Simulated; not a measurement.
The titanium ion Ti0.5+, 21.5 electrons, occupied as [Ar] 4s(up 0.5, down 0.5) 3d(up 1.5, down 1) (fractional occupations, a model configuration). Calculated with a radial shooting solver on a logarithmic mesh with Libxc functionals: non-relativistic Kohn-Sham, SCAN, spin-polarised, spherical densities, point nucleus; meta-GGA in the generalised Kohn-Sham scheme.

Normalised radial functions P(r) = r R(r), r in bohr:

```
   r/bohr * 3p down (the largest magnitude, 1.03, reaches the edge; | marks zero)
 0.006732                             *
  0.01012                             *
  0.01523                             |*
   0.0229                             |*
  0.03443                             | *
  0.05178                             |    *
  0.07724                             |       *
   0.1162                             |           *
   0.1747                             |             *
   0.2627                             |         *
    0.395                           * |
   0.5893           *                 |
   0.8862  *                          |
    1.333        *                    |
    2.004                    *        |
    3.014                           * |
    4.496                             *
    6.761                             *
    10.17                             *
```

3p down: eigenvalue -41.197 eV, 1 radial node at r = 0.371 bohr, <r> = 1.10 bohr, 90 % of the charge inside 1.69 bohr.

Cost: the run behind this took 0.23 s of wall time on one thread (processor not recorded).
